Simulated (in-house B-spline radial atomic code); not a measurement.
# Ionising Fr IV (Fr3+) with different functionals

Computed with a B-spline radial code for spherical atoms: scalar-relativistic (spin-free X2C) Hamiltonian, Fermi nucleus of rms radius 5.6951 fm, spin-polarised at highest spin, spherical fractional occupations for the functionals, and exact exchange of hybrids averaged over the configuration. The ionisation energy is the difference of two self-consistent energies, [Xe] 4f14 5d10 6s2 6p4 → [Xe] 4f14 5d10 6s2 6p3, without Breit or QED terms; ε is the level of the shell that loses the electron (its least bound occupied spin orbital). There is no spin-orbit coupling in this Hamiltonian.

```
   method                    rung  ΔSCF (eV)  -ε(6p) (eV)
     PBE0           global hybrid      40.87        37.31
    B3LYP           global hybrid      41.15        37.21
    TPSSh           global hybrid      40.76        36.48
BHandHLYP           global hybrid      40.96        38.59
  r2SCAN0           global hybrid      40.58        37.25
    B97-1           global hybrid      41.08        37.09
    HSE06  range-separated hybrid          ?            ?
    wB97X  range-separated hybrid      41.31        39.98
CAM-B3LYP  range-separated hybrid      41.22        38.95
  LC-wPBE  range-separated hybrid          ?            ?
```

(1) What does LC-wPBE give?

(2) What does HSE06 give?

(3) Among the functionals, which spreads more, the ΔSCF values or the orbital energies?

(4) How do they compare with the NIST value?

## Answers

(1) ΔSCF 40.99 eV, and -ε(6p) = 40.31 eV.

(2) ΔSCF 40.93 eV, and -ε(6p) = 36.94 eV.

(3) The orbital energies: ΔSCF values span about 0.74 eV and the orbital energies 3.83 eV; here energy differences depend much less on the functional than eigenvalues do.

(4) NIST lists 39 eV ± 1.7 (tabulated theory, ground level to ground level). Errors run from +1.48 to +2.21 eV; all lie within about twice that uncertainty, so the table can't rank the methods.

Cost: 10 timed runs behind this needed 0.81 to 4.9 s of wall time each (median 1 s), on one thread (processor not recorded).
